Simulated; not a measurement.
(1) Predict a relaxed structure of (Me)2Ti(OSiH2)2O (C2H10O3Si2Ti), charge 0, singlet, at PBE-D4/def2-SVP.

## Answers

(1) 
```xyz
18

Ti    0.537    0.487   -0.016
C     2.470    0.160    0.659
C     0.391    2.423   -0.741
O    -0.654    0.209    1.309
Si   -1.932   -0.882    1.457
O    -1.999   -1.802    0.056
Si   -1.119   -1.872   -1.370
O     0.099   -0.707   -1.294
H     3.174    0.273   -0.194
H     2.708    0.926    1.430
H     2.599   -0.850    1.103
H     0.605    3.136    0.086
H    -0.613    2.645   -1.159
H     1.153    2.558   -1.541
H    -1.678   -1.786    2.624
H    -3.215   -0.124    1.606
H    -2.027   -1.565   -2.521
H    -0.498   -3.229   -1.495
```
Point group C2v (tolerance 0.1 Å). The metal has 4 neighbours: C 2.07 Å, C 2.07 Å, O 1.80 Å, O 1.80 Å. This is one stationary point.

Cost: the PBE-D4/def2-SVP relaxation behind this (18 atoms in its input) took 30 s on one NVIDIA H100 GPU, with 2 threads of AMD EPYC 7R13. The host and GPU were shared, so the time is rough. The program was a development build.
